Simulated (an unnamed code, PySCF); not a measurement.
Molecule: NO$_{2}$ (charge 0, doublet). 
Coordinates optimised at B3LYP-D3(BJ)/def2-TZVP (unnamed code):
SMILES: [O][N][O]
```xyz
3

N     -0.0002     0.0281    -0.3196
O      1.0977    -0.0235     0.1382
O     -1.0975    -0.0011     0.1415
```
Charge 0, spin multiplicity 2.

Wanted: vertical ionisation energy (to the singlet state of charge +1; each state is the SCF solution reached for its spin; for the singlet the Hartree-Fock reference is unstable and T1 is 0.027), in eV. Valence correlation only, unless marked. Open shells are spin-unrestricted. No spin-orbit coupling. No relativistic terms. CBS(X,Y): correlation extrapolated as X^-3; Hartree-Fock from the larger set. [CCSD(T)-MP2]/basis is that difference in the basis named.

| level | program | vertical ionisation energy (eV) |
|---|---|---|
| HF/aug-cc-pVDZ | unnamed code | 12.26 |
| BHLYP/def2-TZVPD | unnamed code | 12.12 |
| wB97M-V/def2-TZVPD | unnamed code | 11.53 |
| wB97X-V/def2-TZVPD | unnamed code | 11.63 |
| MP2/aug-cc-pVDZ | unnamed code | 10.36 |
| RI-MP2/CBS(aug-cc-pVTZ,aug-cc-pVQZ) | unnamed code | 10.60 |
| RI-MP2/CBS(aug-cc-pVTZ,aug-cc-pVQZ)+[CCSD(T)-MP2]/aug-cc-pVTZ | unnamed code | 11.18 |

For comparison, minus the highest occupied orbital energy (PySCF): 6.60 eV at TPSS/def2-TZVPD, 9.06 eV at MN15/def2-TZVPD, 6.92 eV at r2SCAN/def2-TZVPD.
